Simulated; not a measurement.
Reactions of BH6NOSi (`OBN[SiH3]`).

Computed with an electronic-structure code on PBE0-D4/def2-TZVP structures; ΔE is electronic, products minus reactants. CCSD(T)/CBS adds triple-zeta CCSD(T) − MP2 to the extrapolated MP2 energy (def2 sets, frozen cores). This one scheme is used for every species. Functionals use def2-TZVPP. No spin–orbit coupling; open shells (•) take unrestricted orbitals. def2 core potentials past Kr. For Sn outer-core shells are correlated without core-valence functions, which leaves a few kJ/mol of doubt a bond. Each species was taken in one conformer, which may not be the lowest.

```json
{"reaction": "`OBN[SiH3]` + `CS[SiH2]O` → `CS[SiH2]O[SiH3]` + `NBO`", "B2PLYP (kcal/mol)": "-14.1"}
{"reaction": "`OBN[SiH3]` + `CC(=N)S` → `CC(=N)SBO` + `N[SiH3]`", "B2PLYP (kcal/mol)": "13.0"}
{"reaction": "`OBN[SiH3]` → `NBO` + `[SiH2]`", "B2PLYP (kcal/mol)": "66.1"}
{"reaction": "`OBN[SiH3]` + `O[Si](O)(F)Cl` → `O[Si](F)(Cl)O[SiH3]` + `NBO`", "B2PLYP (kcal/mol)": "-14.3"}
{"reaction": "`OBN[SiH3]` + `OBF` → `OBOBF` + `N[SiH3]`", "B2PLYP (kcal/mol)": "1.7"}
{"reaction": "`OBN[SiH3]` + CH₄ → `CBN[SiH3]` + H₂O", "B2PLYP (kcal/mol)": "32.1"}
{"reaction": "`OBN[SiH3]` + `CCC` → `CC(C)BO` + `N[SiH3]`", "B2PLYP (kcal/mol)": "30.9"}
{"reaction": "`OBN[SiH3]` + `BN` → `BNBN[SiH3]` + H₂O", "B2PLYP (kcal/mol)": "14.5"}
{"reaction": "`OBN[SiH3]` + `[NH2][SnH2][OH]` → `[OH][SnH2][NH][SiH3]` + `NBO`", "B2PLYP (kcal/mol)": "-4.6"}
{"reaction": "`OBN[SiH3]` → `[BH]O`• + `[NH][SiH3]`•", "B2PLYP (kcal/mol)": "139.0"}
```

(1) Give the CCSD(T)/CBS values in the same order. (Best estimate.)

Largest T1 diagnostic: 0.016, for `[BH]O`•.

Answers

(1) Computed: -13.9, 12.6, 67.4, -13.7, 2.2, 29.7, 29.8, 11.8, -4.7, 143.4 kcal/mol.

Wall-clock times of runs on species here (3 to 14 atoms): PBE0-D4/def2-TZVPP single point (23 runs), 0.2 to 4.9 s each on 2 to 4 threads, plus one NVIDIA H100 GPU for one of the runs; PBE0-D4/def2-TZVP vibrational analysis (17 runs), 0.8 s to 3.2 min each on 2 to 4 threads. They ran on various AMD EPYC, Arm Neoverse and Intel Xeon processors (where recorded). Some hosts and some GPUs were shared, and the program was a development build.
